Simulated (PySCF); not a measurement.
Isomers of C3H8Si. All species are isolated molecules in the gas phase. One relaxed conformer stands for each flexible species; it need not be the lowest. Strings in code marks are SMILES.

Level of theory: PBE-D3(BJ)/def2-TZVP // PBE0-D3(BJ)/def2-TZVP in PySCF. All candidates: neutral, multiplicity 1. Excitations are Tamm–Dancoff values on a coarser integration grid. The basis has no diffuse functions, so Rydberg states are missing or too high.

HOMO–LUMO gap: 6.22 eV
HOMO: -6.59 eV
T1 excitation (TDA): 6.00 eV

Name which member has these values.
(A) `C=[Si](C)C`
(B) `C1C[SiH2]C1`
(C) `C/C=C\[SiH3]`
(D) `C=C[SiH2]C` (C–C–Si–C torsion 120°)

B, `C1C[SiH2]C1`. The others give `C=C[SiH2]C` (C–C–Si–C torsion 120°): 5.35 eV, -6.72 eV, 4.37 eV; `C=[Si](C)C`: 3.96 eV, -4.93 eV, 3.11 eV; `C/C=C\[SiH3]`: 5.03 eV, -6.41 eV, 4.17 eV
